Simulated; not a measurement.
`C[BH][ZnH]` + CH₃OH → `CO[BH][ZnH]` + CH₄ at 400 K and 1 bar (ligand exchange at a B–C bond).

Isolated molecules relaxed with PBE0-D4/def2-TZVP; ΔE leaves out vibrations. CBS: MP2 limit from def2 TZ/QZ plus the TZ coupled-cluster correction, frozen cores. This one scheme is used for every species. Scalar relativity is left out up to krypton. Each species was taken in one conformer, which may not be the lowest.

```
      species  CCSD(T)/CBS energy (Eh)  H − E (kJ/mol)  S (J/(mol·K))
 `C[BH][ZnH]`              -1844.18606           166.8          330.3
        CH₃OH               -115.61712           151.2          252.6
`CO[BH][ZnH]`              -1919.39909           189.3          353.5
          CH₄                -40.46206           131.3          197.2
```

H − E and S are ideal-gas, rigid-rotor, harmonic terms from PBE0-D4/def2-TZVP, for one conformer and one mirror image of each species. 1 Eh = 2625.50 kJ/mol, R = 8.31446 J/(mol·K).

Q: By hand: ΔE, ΔH, ΔS and ΔG.

A: ΔE = (-1919.39909) + (-40.46206) − (-1844.18606) − (-115.61712) = -0.05797 Eh = -152.2 kJ/mol. Δ(H − E) = 189.3 + 131.3 − 166.8 − 151.2 = 2.6, so ΔH = -149.6 kJ/mol. ΔS = 353.5 + 197.2 − 330.3 − 252.6 = -32.2 J/(mol·K). ΔG = -149.6 − 400 × (-32.2)/1000 = -136.7 kJ/mol.

Q: By hand: the equilibrium constant, and the temperature at which ΔG would vanish if ΔH and ΔS stayed fixed.

A: log₁₀ K = −ΔG/(RT ln 10) = 17.9. ΔG = 0 at ΔH/ΔS = 4646 K, far beyond where these terms or the molecules hold.

ΔH outweighs TΔS. A doubt of 5 kJ/mol in ΔE shifts log₁₀ K by 0.7 here. Other conformers and mirror images would add mixing entropy, several J/(mol·K) or more a flexible species. These are equilibria of isolated gas molecules and say nothing of rates. Largest T1 diagnostic: 0.016 (customary marks: 0.02 for closed shells, 0.045 for open ones).

Wall-clock times of runs on species here (5 to 9 atoms): PBE0-D4/def2-TZVP relaxation (4 runs), 0.85 to 32 s each; PBE0-D4/def2-TZVP vibrational analysis (4 runs), 1.7 s to 1.7 min each. They ran on 2 to 4 threads of Arm Neoverse V1 or Arm Neoverse V2 (where recorded). Some hosts were shared, and the program was a development build.
